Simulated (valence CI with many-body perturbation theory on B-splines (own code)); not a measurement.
## At⁸⁰⁺: fill in the table

Method: configuration interaction combined with many-body perturbation theory (CI+MBPT): three valence electrons over a frozen Dirac-Fock core [He], radial functions for each j: 11 s, 11 p, 10 d, 8 f, 5 g, 2 h, with the one-electron correlation potential Σ1, the two-electron term Σ2, the three-electron term Σ3, Breit, model QED; selected CI, second order for the rest, scaled by the run's own slope (own B-spline code, finite nucleus).

No measured spectrum was set against this ion. As an estimate, large intervals hold to a few tenths of a per cent, small ones and those within an open d or f shell to about a per cent.

| Level | E (× 10³ cm⁻¹) |
| --- | --- |
| (2s^2 2p1/2) J=1/2 | 0.00 |
| (2s 2p1/2^2) J=1/2 | 2815.7 |
| (2s^2 2p3/2) J=3/2 | 22494 |
| (2s 2p1/2 2p3/2) J=3/2 [a] | 24494 |
| (2s 2p1/2 2p3/2) J=5/2 | ? |
| (2s 2p1/2 2p3/2) J=1/2 | 25576 |
| (2s 2p1/2 2p3/2) J=3/2 [b] | 25584 |
| (2p1/2^2 2p3/2) J=3/2 | 28475 |
| (2s 2p3/2^2) J=5/2 | ? |
| (2s 2p3/2^2) J=1/2 | 48204 |
| (2s 2p3/2^2) J=3/2 | 48208 |
| (2p1/2 2p3/2^2) J=3/2 | ? |
| (2p1/2 2p3/2^2) J=5/2 | 50650 |
| (2p1/2 2p3/2^2) J=1/2 | 51230 |
| (2p3/2^3) J=3/2 | ? |
| (2s^2 3s) J=1/2 | 119450 |
| (2s^2 3p1/2) J=1/2 | 120360 |
| (2s 2p1/2 3s) J=1/2 [a] | 121340 |
| (2s 2p1/2 3s) J=3/2 | ? |
| (2s 2p1/2 3s) J=1/2 [b] | ? |

Levels are named by their leading jj configuration (3d3/2^4 stands for four electrons in 3d with j = 3/2), which in mixed levels can hold well under half, so a name can repeat and another be missing. Letters in brackets count levels of one name in rising energy.

Task: The levels stand in rising order. What does the calculation give for the missing energies?

Result: (2s 2p1/2 2p3/2) J=5/2 24841; (2s 2p3/2^2) J=5/2 47132; (2p1/2 2p3/2^2) J=3/2 50473; (2p3/2^3) J=3/2 73386; (2s 2p1/2 3s) J=3/2 121600; (2s 2p1/2 3s) J=1/2 [b] 121920.

Timing: the run behind this needed 77 s (wall time) on one thread of Arm Neoverse V2. The host was shared with other jobs, which can slow a run.
